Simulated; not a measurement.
Fl, 114 electrons, occupied as [Rn] 5f14 6d10 7s2 7p2 (a chosen configuration; the ground configuration is not known). Method: Dirac Kohn-Sham, LDA (Slater exchange, Perdew-Wang correlation), spin-unpolarised, spherical densities, point nucleus; open shells are shared between the two j in proportion to 2j + 1; computed with a radial shooting solver on a logarithmic mesh with Libxc functionals.

X-ray form factor f0, the Fourier transform of the density (f0(0) = 114):

| sin(theta)/lambda (1/angstrom) | f0 (electrons) |
|---|---|
| 0.05 | 112.370 |
| 0.1 | 108.344 |
| 0.15 | 103.219 |
| 0.2 | 97.749 |
| 0.25 | 92.339 |
| 0.3 | 87.208 |
| 0.4 | 78.074 |
| 0.5 | 70.377 |
| 0.6 | 63.847 |
| 0.8 | 53.436 |
| 1 | 45.706 |
| 1.25 | 38.704 |
| 1.5 | 33.550 |
| 2 | 25.773 |

Timing: the calculation behind this needed 0.23 s of wall time on one thread (processor not recorded).
